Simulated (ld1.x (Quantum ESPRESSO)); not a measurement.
# Pseudopotential generation for carbon: ultrasoft, PBE, non-relativistic.

C (Z = 6), ultrasoft, made with ld1.x (Quantum ESPRESSO) 7.5 (PBE, non-relativistic). Core [He], reference 2s2 2p2. Waves: 2s (bound): rcut 0.70, rcutus 0.80 bohr; 2s channel at 1.2 Ry: rcut 0.70, rcutus 0.80 bohr; 2p (bound): rcut 1.45, rcutus 1.60 bohr; 2p channel at 1.45 Ry: rcut 1.45, rcutus 1.60 bohr. Local part: all-electron potential smoothed inside 1.45 bohr (lloc = -1). Core correction: Bessel-smoothed model core inside 0.40 bohr. Augmentation charge: PSQ, radius 0.55 bohr.

Problem. Does this generation succeed?

Solution. No. ld1.x (Quantum ESPRESSO) 7.5 stopped with "run_pseudo: Errors in PS-KS equation": the pseudo-atom solver did not find the valence states with the expected number of nodes, which is the usual sign of a ghost state. Before that it printed "Warning: n=1, l=0 expected 0 nodes, found 1".

Time and hardware: the calculation behind this lasted 0.45 s of wall time on one thread (processor not recorded).
